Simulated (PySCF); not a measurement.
Order these species by their calculated properties.

Each SMILES stands for a single optimised conformer of the isolated species, non-relativistic unless stated. Electronic properties by PySCF.

The conformers computed, where there is a choice (atom-mapped SMILES and torsion angles):
- `[O:1]=[C:2]1[O:3][CH:4]=[CH:5][C@@H:6]1[C@@H:7]1[CH2:8][C@@H:9]1[OH:10]`: C5–C6–C7–C8 -179°, H–O10–C9–C8 66°
- `[CH3:1][CH:2]([CH3:3])[CH2:4][c:5]1[n:6][cH:7][n:8][o:9]1`: C1–C2–C4–C5 174°, C2–C4–C5–N6 -63°
- `[CH3:1][O:2][C@H:3]([C:4]([F:5])=[C:6]([F:7])[F:8])[S:9]([CH3:10])(=[O:11])=[O:12]`: C1–O2–C3–C4 -163°, O2–C3–C4–F5 -49°, O2–C3–S9–C10 45°
- `[CH3:1][C@H:2]([OH:3])[C:4]([F:5])([F:6])[F:7]`: C1–C2–C4–F5 -65°, H–O3–C2–C1 -177°
- `[O:1]=[CH:2][O:3][C:4]1=[CH:5][S@@:6](=[O:7])[CH2:8][CH2:9]1`: O1–C2–O3–C4 1°, C2–O3–C4–C5 4°
- `[CH3:1][N:2]([CH3:3])[c:4]1[cH:5][cH:6][cH:7][p:8][cH:9]1`: C1–N2–C4–C5 171°
- `[CH3:1][CH2:2][C:3]1=[CH:4][C:5](=[O:6])[O:7][C:8]1=[O:9]`: C1–C2–C3–C4 0°
- `[CH3:1][C:2]#[C:3][P:4]([CH3:5])[CH2:6][CH2:7][C:8]#[N:9]`: C3–P4–C6–C7 70°, P4–C6–C7–C8 179°

The conformers of `CS[Si@H](CCN)[SiH2]N` and `O=CO[C@@]12C=C(F)[C@@H](CC1)C2` aren't listed.

Question: Rank by HOMO energy, lowest first (PBE0/pcSseg-1 at GFN2-xTB geometries).
A. `C(c1oncn1)C(C)C`
B. `O=C1OC=C[C@@H]1[C@@H]1C[C@@H]1O`
C. `CS[Si@H](CCN)[SiH2]N`
D. `CO[C@H](C(F)=C(F)F)S(C)(=O)=O`

Answer: A (-8.21 eV), D (-7.57 eV), B (-7.19 eV), C (-6.47 eV).

Question: Rank by HOMO–LUMO gap, lowest first (PBE0/pcSseg-1 at GFN2-xTB geometries).
A. `c1cpc(c(Cl)c1C#C)C`
B. `CS[Si@H](CCN)[SiH2]N`
C. `O=COC1=C[S@@](=O)CC1`
D. `O=C1OC=C[C@@H]1[C@@H]1C[C@@H]1O`
E. `C(=O)O[C@@]12C=C(F)[C@@H](CC1)C2`
F. `C[C@H](O)C(F)(F)F`
G. `CC(C)CC1=NC=NO1`
H. `CO[C@H](C(F)=C(F)F)S(C)(=O)=O`

Answer: A (4.79 eV), C (5.57 eV), B (5.97 eV), D (6.78 eV), H (7.06 eV), E (7.18 eV), G (7.60 eV), F (9.89 eV).

Question: Rank by dipole moment, lowest first (PBE0/pcSseg-1 at GFN2-xTB geometries).
A. `CN(C)c1cccpc1`
B. `Clc1c(C#C)ccpc1C`
C. `CO[C@H](C(F)=C(F)F)S(C)(=O)=O`
D. `CCC1=CC(=O)OC1=O`
E. `CC(C)Cc1ncno1`
F. `O=COC1=C[S@@](=O)CC1`
G. `CC#CP(C)CCC#N`

Answer: B (0.72 D), E (2.23 D), C (3.38 D), A (3.74 D), G (4.28 D), F (4.62 D), D (4.95 D).

Question: By how much do the two ends of that ranking differ?

Answer: By 4.23 D, between `CCC1=CC(=O)OC1=O` and `C#Cc1ccpc(C)c1Cl`.

Question: Rank by smallest rotational constant, highest first (GFN2-xTB).
A. `CC(C)Cc1ncno1`
B. `C(#C)c1ccpc(c1Cl)C`
C. `FC([C@H](C)O)(F)F`
D. `O=COC1=C[S@@](=O)CC1`
E. `O=C1OC=C[C@@H]1[C@@H]1C[C@@H]1O`

Answer: C (1.965 GHz), A (0.910 GHz), E (0.813 GHz), D (0.761 GHz), B (0.567 GHz).

Time and hardware: 11 timed runs behind this (PBE0/pcSseg-1 NMR shielding; inputs of 12 to 22 atoms) took 14 s to 2.1 min of wall time each (median 40 s), on one thread of various Arm Neoverse and Intel Xeon processors (where recorded). Some hosts were shared with other jobs, which can slow a run.
